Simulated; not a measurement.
Results of a calculation; reference values are marked as such.
Rh V, 41 electrons, occupied as [Ar] 3d9 4s2 4p6 4d6 (not the ground configuration).

Level of theory: scalar-relativistic Kohn-Sham, LDA (Slater exchange, Perdew-Wang correlation), spin-polarised, spherical densities, finite nucleus; open shells are filled with parallel spins first (spin-orbit coupling, left out, can overturn this in heavy ions); Fermi nuclear charge, rms radius 4.4945 fm (a radial shooting solver on a logarithmic mesh with Libxc functionals).

Energy parts (eV):
total: -129640.571
kinetic: 134243.638
electron-nucleus: -310247.465
Hartree: 49927.986
exchange-correlation: -3564.730

Orbitals (lengths in bohr, moments of r in powers of bohr; r(max) is where P^2 peaks; r(90%) holds 90 % of the orbital's charge):
orbital  occ.  eigenvalue (eV)      <r>   r(max)  r(90%)
1s up       1        -23093.38  0.03266  0.02120  0.0586
1s down     1        -23093.31  0.03266  0.02120  0.0586
2s up       1        -3424.600   0.1421   0.1199   0.219
2s down     1        -3421.875   0.1420   0.1199   0.219
2p up       3        -3080.212   0.1238  0.09579   0.202
2p down     3        -3078.080   0.1237  0.09576   0.201
3s up       1        -672.9340   0.3884   0.3503   0.572
3s down     1        -670.1203   0.3886   0.3505   0.572
3p up       3        -559.8392   0.3872   0.3429   0.583
3p down     3        -556.9696   0.3874   0.3431   0.583
3d up       5        -380.0386   0.3643   0.2880   0.577
3d down     4        -376.6831   0.3647   0.2884   0.577
4s up       1        -141.4320   0.9472   0.8619    1.37
4s down     1        -137.8414   0.9474   0.8611    1.37
4p up       3        -107.9648    1.026   0.9152    1.51
4p down     3        -104.3802    1.028   0.9146    1.51
4d up       5         -58.8916    1.250    1.048    1.91
4d down     1         -55.5169    1.266    1.050    1.94

The highest occupied level is 4d down at -55.517 eV. Summed over all electrons, <r^2> = 23.22 bohr^2, which gives a Langevin (diamagnetic) susceptibility term of -18.4 x 10^-6 cm^3/mol. The electron density at the nucleus is 1.233e+05 e/bohr^3 (large components only). Spin moment in Bohr magnetons: 5. The spin density at the nucleus is -3.370 e/bohr^3 (1s -0.502, 2s -4.768, 3s 2.415, 4s -0.515).

The run behind this took 0.14 s (wall time) on one thread (processor not recorded).
